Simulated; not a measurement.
Reactions of `C[Se][SiH2]O`.

Computed with an electronic-structure code on PBE0-D4/def2-TZVP structures; ΔE is electronic, products minus reactants. CCSD(T)/CBS is the MP2 limit (def2-TZVPP, def2-QZVPP) plus CCSD(T) − MP2 in def2-TZVPP, frozen cores. This one scheme is used for every species. DFT in def2-TZVPP. Elements past krypton have def2 core potentials. For Ga, Ge, Se, Sn outer-core shells are correlated without core-valence functions, which leaves a few kJ/mol of doubt a bond. Scalar relativity is left out up to krypton. Each species was taken in one conformer, which may not be the lowest.

| reaction | B2PLYP (kcal/mol) | CCSD(T)/CBS(def2) (kcal/mol) |
| --- | --- | --- |
| `C[Se][SiH2]O` + `[F][GaH2]` → `C[Se][GaH][F]` + `O[SiH3]` | -11.1 | -10.5 |
| `C[Se][SiH2]O` + `NBO` → `OBN[SiH2]O` + `C[SeH]` | 1.8 | 2.4 |
| `C[Se][SiH2]O` + `CN[SiH2]F` → `CN([SiH2]O)[SiH2]F` + `C[SeH]` | -1.7 | -1.7 |
| `C[Se][SiH2]O` + `O[Si@@H](Cl)[Si@@H](O)Cl` → `CO[Si@H](Cl)[Si@H](O)Cl` + `O[SiH2][SeH]` | 9.2 | 10.1 |
| `C[Se][SiH2]O` + `C[NH][GeH3]` → `C[N]([GeH3])[SiH2]O` + `C[SeH]` | -3.2 | -3.0 |
| `C[Se][SiH2]O` + PH₃ → `C[Se]P` + `O[SiH3]` | 10.5 | 11.3 |
| `C[Se][SiH2]O` + `OBF` → `O[SiH2]OBF` + `C[SeH]` | -11.4 | -9.7 |
| `C[Se][SiH2]O` + `[SnH4]` → `C[Se][SnH3]` + `O[SiH3]` | -2.2 | -2.9 |
| `C[Se][SiH2]O` + `CBCO` → `CBCOC` + `O[SiH2][SeH]` | 5.0 | 6.1 |
| `C[Se][SiH2]O` + `[AlH2][BH]Cl` → `C[Se][SiH2]Cl` + `O[BH][AlH2]` | -10.8 | -10.5 |

Largest T1 diagnostic: 0.014, for `[F][GaH2]`.

Wall-clock times of runs on species here (4 to 14 atoms): PBE0-D4/def2-TZVPP single point (25 runs), 0.6 to 7 s each on 2 to 4 threads, plus one NVIDIA H100 GPU for 4 of the runs; PBE0-D4/def2-TZVP vibrational analysis (20 runs), 8.5 s to 3.2 min each on 2 to 4 threads, plus one NVIDIA H100 GPU for one of the runs. They ran on various AMD EPYC and Arm Neoverse processors (where recorded). Some hosts and some GPUs were shared, and the program was a development build.
